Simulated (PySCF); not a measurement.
## Lr²⁺: ionisation energy

Lr²⁺ [Rn] 5f14 7s1 (2S) → Lr³⁺ [Rn] 5f14 (1S), as a difference of total energies. All numbers are calculated (PySCF 2.14, the spin-free X2C one-electron Hamiltonian (Gaussian nucleus), in cc-pVDZ-X2C (9s8p6d4f1g, 100 functions)). Correlated levels: valence: [Xe] 4f14 5d10 frozen. The calculations carry no spin-orbit coupling.

```tsv
method	ionisation energy (eV)	difference from reference (eV)
UHF	20.508	-1.292
MP2 (valence)	21.596	-0.204
SCS-MP2 (valence)	21.385	-0.415
CCSD (valence)	21.302	-0.498
CCSD(T) (valence)	21.358	-0.442
```

Reference: 21.8 ± 0.04 eV (theoretical estimate listed by NIST; NIST Atomic Spectra Database, ionization energies).

Errors of the correlated levels include the incompleteness of this basis and the frozen core.
